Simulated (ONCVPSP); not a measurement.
## Pseudopotential generation for dysprosium: ONCV, PBE, scalar-relativistic.

* Element: Dy (Z = 66)
* Generator: ONCVPSP 4.0.1
* Type: optimised norm-conserving Vanderbilt (ONCV)
* Functional: PBE
* Relativity: scalar-relativistic
* Frozen core: [Kr] 4d10
* Valence charge: 20
* Reference configuration: 4f9.5 5s2 5p6 5d0.5 6s2
* Partial waves: 5s+6s: rc 2.10 bohr, ncon 3, nbas 6, qcut 5 1/bohr, 2 projectors; 5p: rc 2.15 bohr, ncon 4, nbas 8, qcut 6.1 1/bohr, 2 projectors, debl 3.7 Ha; 5d: rc 3.25 bohr, ncon 3, nbas 8, qcut 5.7 1/bohr, 2 projectors, debl 4 Ha; 4f: rc 0.70 bohr, ncon 3, nbas 7, qcut 16.8 1/bohr, 2 projectors, debl 3.9 Ha
* Local potential: polynomial inside 0.50 bohr (lpopt 3, dvloc0 0 Ha)
* Core correction: polynomial model core, fcfact 0.65

All-electron outer shells of the reference configuration (PBE, scalar-relativistic, ld1.x):

```
shell  level (eV)  outermost node (bohr)  outermost maximum (bohr)
   4d     -156.44                   0.26                      0.53
   5s      -50.91                   0.63                      1.16
   5p      -26.98                   0.67                      1.31
   4f       -6.06                      –                      0.53
   6s       -4.05                   1.56                      3.35
   5d       -1.76                   0.76                      2.01
```

Problem. Does this generation succeed?

Solution. No. ONCVPSP 4.0.1 stopped with "sratom123: lschfb convergence ERROR n,l,iter= 4 3 4": the all-electron bound-state solver failed for one shell.

Time and hardware: the ONCVPSP run behind this lasted 0.05 s of wall time on one thread (processor not recorded).
